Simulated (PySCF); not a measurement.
# Heavy-atom effects in `[F][AlH][SbH2]`, AlFH3Sb

Mapped SMILES: `[F:1][AlH:2][SbH2:3]`; H(Xn) means a hydrogen on atom n.

Method: GIAO shieldings at PBE0/pcSseg-1 (x2c-TZVPall-2c with s functions decontracted on Sb), isolated molecule, finite nuclei, structure from GFN2-xTB; PySCF 2.14 with density-fitted X2C routines. The geometry comes from tight binding; its bonds to heavy atoms can be off by up to a tenth of an ångström.

Equivalent atoms are averaged.

Isotropic shieldings, scalar-relativistic X2C:
| atoms | σ (ppm) |
| --- | --- |
| Sb3 | 3652 |
| F1 | 263.8 |
| H(Al2) | 25.93 |
| H(Sb3) | 29.31 |

(1) Give the shieldings of the two-component calculation and the changes.

(2) How much does spin–orbit coupling lower the total energy, and what happens to the HOMO–LUMO gap?

Results:

(1) 
```tsv
atoms	place against the nearest atom past Zn	spin change	σ, full (ppm)
Sb3	itself	+911	4564
F1	2 bonds away	+2.9	266.7
H(Al2)	2 bonds away	-2.71	23.21
H(Sb3)	bonded	+3.13	32.44
```

Spin change: spin–orbit X2C less spin-free X2C; at a heavy nucleus it also holds the spin-dependent field terms, which shield all compounds of the element alike (a few ppm at F already). Among H and C the largest spin change is at H(Sb3) (bonded): shielded by 3.13 ppm, so its chemical shift falls against a spin-free estimate.

(2) With screened-nuclear spin–orbit coupling the energy falls by 25.7 eV, nearly all of it in the cores of the heavy atoms; the gap goes from 5.83 to 5.81 eV.

Timing: of two timed runs behind this (inputs of 6 atoms), the shorter needed 17 s of wall time and the longer 53 s, on one thread of Intel Xeon Platinum 8488C. The hosts were shared, so the times are rough.
